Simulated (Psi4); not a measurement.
Psi4 was given this input:
```
memory 2 GB

molecule mol {
0 1
I    -0.000000   -0.000000   -0.029099
H     0.000000    0.000000    1.542226
}

set {
  basis def2-tzvpd
  reference rks
  scf_type pk
}

energy('tpss')
print_variables()
```

Question: What does this run give for the total energy, number of basis functions, dipole moment?

Answer: 
```
Property                          Value
-------------------------  ------------
total energy               -298.1967 Eh
number of basis functions            68
dipole moment                    0.41 D
```
